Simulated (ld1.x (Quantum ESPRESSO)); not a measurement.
Cutoff test, Cm, TM

curium, norm-conserving Troullier–Martins (Kleinman–Bylander form), made with ld1.x (Quantum ESPRESSO) 7.5 (PBE, fully relativistic). Core [Rn], reference 5f7 6d1 7s2 7p0. Waves: 7s (bound): rc 3.45 bohr; 6d (bound): rc 3.75 bohr; 5f (bound): rc 1.25 bohr; 7p (bound, empty): rc 3.70 bohr. Local part: the p channel. Core correction: Bessel-smoothed model core, default radius (core density twice the valence density).

Open shells are filled in proportion to 2j + 1 (rel_dist='average').

The pseudo-atom Hamiltonian at the reference potential is diagonalised in spherical Bessel functions j_l(qr) that vanish at 20 bohr, with q² up to the cutoff. All-electron valence levels (Ry): 7s -0.3334, 6d3/2 -0.1746, 6d5/2 -0.1326, 5f5/2 -0.5450, 5f7/2 -0.4425, 7p1/2 -0.1194, 7p3/2 -0.0718.

How do the lowest levels (Ry) of each channel move with the cutoff, and are there ghosts?

```tsv
cutoff (Ry)	s #1	s #2	d3/2 #1	d3/2 #2	d5/2 #1	f5/2 #1	f7/2 #1	f7/2 #2	p1/2 #1	p1/2 #2	p3/2 #1	Σ f·Δε (mRy)
8	-0.3323	-0.0058	-0.1590	0.0498	-0.1241	0.0952	0.0952	0.2078	-0.0822	0.0486	-0.0822	4084.6
21	-0.3334	-0.0058	-0.1746	0.0490	-0.1326	0.0952	0.0952	0.2077	-0.0823	0.0485	-0.0823	4071.1
45	-0.3334	-0.0058	-0.1746	0.0490	-0.1326	0.0951	0.0951	0.2073	-0.0823	0.0485	-0.0823	4070.8
70	-0.3334	-0.0058	-0.1746	0.0490	-0.1326	-0.0128	0.0106	0.0958	-0.0823	0.0485	-0.0823	3408.8
120	-0.3334	-0.0058	-0.1746	0.0490	-0.1326	-0.5306	-0.4314	0.0953	-0.0823	0.0485	-0.0823	87.2
230	-0.3334	-0.0058	-0.1746	0.0490	-0.1326	-0.5448	-0.4425	0.0953	-0.0823	0.0485	-0.0823	0.3
400	-0.3334	-0.0058	-0.1746	0.0490	-0.1326	-0.5449	-0.4426	0.0953	-0.0823	0.0485	-0.0823	0.0
```

Result: no extra level below or beside the all-electron valence levels (s, d3/2, d5/2, f5/2, f7/2, p1/2, p3/2 tested); 10 mRy is reached at 160 Ry and 1 mRy at 180 Ry.

1 of 7 tests not solved or not reliable.

Run time: the run behind this took 9.1 s of wall time on one thread (processor not recorded).
